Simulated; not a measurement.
Isolated molecules relaxed with PBE0-D4/def2-TZVP; ΔE leaves out vibrations. CCSD(T)/CBS adds triple-zeta CCSD(T) − MP2 to the extrapolated MP2 energy (def2 sets, frozen cores). DFT in def2-TZVPP. B3LYP here is the variant with VWN-RPA as its local correlation; programs differ in this. Scalar relativity is left out up to krypton. Each species was taken in one conformer, which may not be the lowest.

Consider the redistribution: `[BH2][Zn][OH]` + `BCCN` → `[NH2][Zn][OH]` + `BCCB`.

| level | ΔE (eV) |
| --- | --- |
| B3LYP-D4 | -0.97 |
| r2SCAN0-D4 | -1.20 |
| ωB97X-V | -1.04 |
| HF/def2-TZVPP | -0.51 |

Question: What does CCSD(T)/CBS give? (An estimate is asked.)

Answer: The calculation gave: -1.17 eV. The listed levels differ from it by 0.20, -0.03, 0.13, 0.66 eV.

Largest T1 diagnostic among the species: 0.017.

Leaving LDA and LC-ωPBE aside and taking each functional with its dispersion term where it has one, the values, not all of them listed here, spread over 0.35 eV, from PBE-QIDH to BHLYP-D4. LDA lies −0.32 eV from PBE without D4. The D4 term adds −0.04 eV with B3LYP and −0.02 eV with PBE0; it sums over pairs of atoms, weighted by their polarisabilities, and B3LYP, whose exchange is more repulsive, gets the larger term.

CCSD(T)/CBS has its own doubt, a few kJ/mol, so smaller differences from it don't rank the levels.

Wall times of runs on species here (6 to 12 atoms): LC-wPBE/def2-TZVPP single point (4 runs), 2.1 to 3.4 s each on 2 to 4 threads; CCSD(T)/def2-TZVPP single point (2 runs), 7.2 to 7.6 min each on 2 threads. They ran on Arm Neoverse V1 or Arm Neoverse V2 (where recorded). Some hosts were shared, and the program was a development build.
